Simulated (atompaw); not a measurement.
**Building the PAW (atompaw) potential for Cs (PBE, scalar-relativistic).**

```json
{"Element": "Cs (Z = 55)", "Generator": "atompaw 4.2.0.5", "Type": "PAW", "Functional": "PBE", "Relativity": "scalar-relativistic", "Frozen core": "[Kr] 4d10", "Valence charge": "9", "Reference configuration": "5s2 5p6 5d0 6s1 6p0", "Partial waves": "5s (bound); 6s (bound); 5p (bound); 6p (bound, empty); 5d (bound, empty); 5d channel at 4.25 Ry", "Local potential": "troulliermartins scheme with l = 3 at 0 Ry, radius 2.40 bohr", "Core correction": "smooth core density matched at 2.55 bohr", "Augmentation charge": "besselshape compensation charge, radius 2.35 bohr; PAW radius 3.00 bohr; waves and projectors: bloechl"}
```

Problem. Does the generator finish with these settings?

Solution. No. atompaw 4.2.0.5 stopped with "atompaw: The overlap operator has at least one negative eigenvalue!": the overlap operator built from these waves and projectors is not positive definite.

Cost: the atompaw run behind this lasted 7.2 s of wall time on one thread (processor not recorded).
